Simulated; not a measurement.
Reactions of FHO₃W (`[O]=[W](=[O])([OH])[F]`).

Program: an electronic-structure code. Geometries: PBE0-D4/def2-TZVP. ΔE: electronic, gas phase. CCSD(T)/CBS adds triple-zeta CCSD(T) − MP2 to the extrapolated MP2 energy (def2 sets, frozen cores). Functionals use def2-TZVPP. def2 core potentials past Kr. For Ge, Li, W outer-core shells are correlated without core-valence functions, which leaves a few kJ/mol of doubt a bond. Scalar relativity is left out up to krypton. One conformer a species, not always the lowest.

```
                                                                                               reaction  HF/CBS(def2) (kJ/mol)  r2SCAN-D4 (kJ/mol)
                    `[O]=[W](=[O])([OH])[F]` + `[Li][N](C)C` → `C[N](C)[W](=[O])(=[O])[F]` + `[Li][OH]`                    -78                 -86
                       `[O]=[W](=[O])([OH])[F]` + `C=C(O)BCl` → `[O]=[W](=[O])([OH])[OH]` + `C=C(F)BCl`                     28                  37
       `[O]=[W](=[O])([OH])[F]` + `O[SiH](F)[O][GeH3]` → `[O]=[W](=[O])([F])[F]` + `O[SiH](O)[O][GeH3]`                     36                  26
  `[O]=[W](=[O])([OH])[F]` + `CC1([SiH3])C[SiH2]1` → `[CH3][W](=[O])(=[O])[OH]` + `FC1([SiH3])C[SiH2]1`                    191                 197
`[O]=[W](=[O])([OH])[F]` + `O=C=[N][Al]([Cl])[Cl]` → `[O]=[W](=[O])([OH])[Cl]` + `O=C=[N][Al]([F])[Cl]`                    -18                 -18
```

Give the CCSD(T)/CBS values in the same order. (An estimate is asked.)

The program gave: -102, 33, 33, 193, -28 kJ/mol.

Largest T1 diagnostic: 0.023, for `[CH3][W](=[O])(=[O])[OH]`.

Wall-clock times of runs on species here (3 to 15 atoms): PBE0-D4/def2-TZVPP single point (16 runs), 0.51 to 6 s each on 2 to 4 threads, plus one NVIDIA H100 GPU for one of the runs; CCSD(T)/def2-TZVPP single point (16 runs), 0.75 s to 10 min each on 2 to 4 threads, plus one NVIDIA H100 GPU for 2 of the runs. They ran on various AMD EPYC, Arm Neoverse and Intel Xeon processors (where recorded). Some hosts and some GPUs were shared, and the program was a development build.
